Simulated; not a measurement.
Calculated with an electronic-structure code (gas phase, PBE0-D4/def2-TZVP geometries, no zero-point term in ΔE). CCSD(T)/CBS adds triple-zeta CCSD(T) − MP2 to the extrapolated MP2 energy (def2 sets, frozen cores). Functionals use def2-TZVPP. B3LYP here is the variant with VWN-RPA as its local correlation; programs differ in this. One conformer a species, not always the lowest.

Consider the cleavage of the Si–Si bond: `O=C1C[SiH]1[SiH3]` + `NC(O)O` → `NC(O)O[SiH3]` + `O=C1C[SiH2]1`.

```
             level  ΔE (kJ/mol)
            PBE-D4        -44.0
           PBE0-D4        -51.5
             B3LYP        -69.0
     HF/def2-TZVPP        -93.5
SCS-MP2/def2-TZVPP        -80.0
   CCSD/def2-TZVPP        -72.7
      HF/CBS(def2)        -95.3
    CCSD/CBS(def2)        -72.4
```

**Question.** What does CCSD(T)/CBS give? (Estimate.)

**Answer.** Computed: -68.4 kJ/mol. The listed levels differ from it by 24.4, 16.9, -0.6, -25.1, -11.6, -4.3, -26.9, -4.0 kJ/mol.

Largest T1 diagnostic among the species: 0.017.

In def2-TZVPP, CCSD(T) changes the Hartree–Fock value by +24.8 kJ/mol (the triples alone add +4.0 kJ/mol) and MP2 changes it by +18.4 kJ/mol. From PBE to PBE0 (25 % exact exchange), in def2-TZVPP and without D4, ΔE moves by −7.8 kJ/mol.

CCSD(T)/CBS has its own doubt, a few kJ/mol and more with outer-core shells, so smaller differences from it don't rank the levels.

Wall-clock times of runs on species here (8 to 12 atoms): PBE-D4/def2-TZVPP single point (4 runs), 2.1 to 3.1 s each; PBE0-D4/def2-TZVP vibrational analysis (3 runs), 80 s to 2.8 min each. They ran on 2 to 4 threads of Arm Neoverse V1 or Arm Neoverse V2 (where recorded). Some hosts were shared with other jobs. The program was a development build.
